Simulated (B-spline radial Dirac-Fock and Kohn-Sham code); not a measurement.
**Np⁸⁵⁺: scattering cross sections and density moments**

System: Np⁸⁵⁺ in the configuration [He] 2s2 2p4.

The computed values come from a radial atomic solver: relativistic Hartree-Fock (Dirac-Fock) wave functions, averaged over the configuration.

```
Sum of ⟨r⟩                          : 0.3371 bohr
Sum of ⟨r²⟩                         : 0.02019 bohr²
Sum of ⟨1/r⟩                        : 420.97 per bohr
Langevin diamagnetic susceptibility : -0.0160 × 10⁻⁶ cm³/mol
Lamb shielding (α²/3)Σ⟨1/r⟩         : 7472 ppm
```

Coherent scattering is the Thomson cross section weighted by f₀², without anomalous dispersion; incoherent scattering is Klein-Nishina weighted by S. The Lamb formula is the non-relativistic shielding expression. Electron correlation is left out. A dash stands where the photon energy is too low for the approximation behind that column; near and below the binding energies the other columns are rough too.

```
hν (keV)  coherent (b)  incoherent (b)  incoherent per electron (b)
       2         42.56               –                            –
      10         42.07               –                            –
 17.4793         41.05               –                            –
      20         40.60               –                            –
      50         32.44               –                            –
     200         7.481           2.002                        0.250
     500         1.805           1.933                        0.242
    1000        0.5226           1.562                        0.195
```

Incoherent scattering overtakes coherent scattering between 200 and 500 keV.
